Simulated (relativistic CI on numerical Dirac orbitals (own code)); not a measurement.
## Sensitivity of the levels of Md XXX to α and to the nuclear radius

Calculated at this level of theory: Dirac-Coulomb-Breit CI, KLI orbitals optimised for each configuration, derivatives by finite differences, unscaled Slater integrals, QED left out (own radial code, finite nucleus).

CI space (outside the closed core [Kr] 4d10 4f14 5s2): 5p⁶5d⁴, 5p⁶5d³5f, 5p⁵5d⁵, 5p⁶5d²5f², 5p⁶5d²6s². Levels of other configurations are missing.

With x = (α/α₀)² − 1 an excitation energy changes as ω = ω₀ + qx; K = 2q/ω₀ is the relative enhancement. Terms are leading LS components, so labels can repeat. The field-shift factor is F = δν/δ⟨r²⟩ for the transition from the lowest level.

Lowest level 5p⁶5d⁴ ³P0.

| Level | ω₀ (cm⁻¹) | q (cm⁻¹) | K | F (GHz/fm²) |
| --- | --- | --- | --- | --- |
| 5p⁶5d⁴ ⁵D1 | 140960 | 163800 | 2.32 | 29 |
| 5p⁶5d⁴ ³F4 | 172594 | 163200 | 1.89 | 30.4 |
| 5p⁶5d⁴ ⁵D2 | 176014 | 170200 | 1.93 | 31.5 |
| 5p⁶5d⁴ ³F3 | 184087 | 167800 | 1.82 | 31.5 |
| 5p⁶5d⁴ ⁵D0 | 302319 | 326100 | 2.16 | 58.8 |
| 5p⁶5d⁴ ⁵D2 | 304059 | 320500 | 2.11 | 58 |
| 5p⁶5d⁴ ³H4 | 312398 | 327700 | 2.1 | 59.4 |
| 5p⁶5d⁴ ⁵D3 | 314823 | 327200 | 2.08 | 59.4 |
| 5p⁶5d⁴ ³H5 | 327503 | 325400 | 1.99 | 59.7 |
| 5p⁶5d⁴ ³D1 | 334025 | 329300 | 1.97 | 60.7 |
| 5p⁶5d⁴ ¹I6 | 336991 | 325800 | 1.93 | 60.2 |
| 5p⁶5d⁴ ³F3 | 343190 | 323800 | 1.89 | 60.3 |
| 5p⁶5d⁴ ³G4 | 346688 | 327300 | 1.89 | 61 |
| 5p⁶5d⁴ ³F2 | 347992 | 327600 | 1.88 | 61.1 |
| 5p⁶5d⁴ ³F2 | 374004 | 327600 | 1.75 | 62.8 |
| 5p⁶5d⁴ ³F4 | 387137 | 330000 | 1.7 | 63.4 |
| 5p⁶5d⁴ ¹D2 | 413051 | 333900 | 1.62 | 65.4 |
| 5p⁶5d⁴ ³P0 | 446185 | 346000 | 1.55 | 69 |
| 5p⁶5d⁴ ⁵D4 | 474579 | 487200 | 2.05 | 88.9 |
| 5p⁶5d⁴ ³F3 | 476179 | 487200 | 2.05 | 89 |
| 5p⁶5d⁴ ³D1 | 486533 | 486800 | 2 | 89.5 |
| 5p⁶5d⁴ ³G5 | 493680 | 490700 | 1.99 | 90.2 |
| 5p⁶5d⁴ ³H6 | 497435 | 489700 | 1.97 | 90.2 |

At this charge energies of transitions that change n are usually good to better than 1 %, and those within a shell (Δn = 0) to a few per cent. Terms inside the open d or f shell come out 10 to 20 % too wide with unscaled integrals.
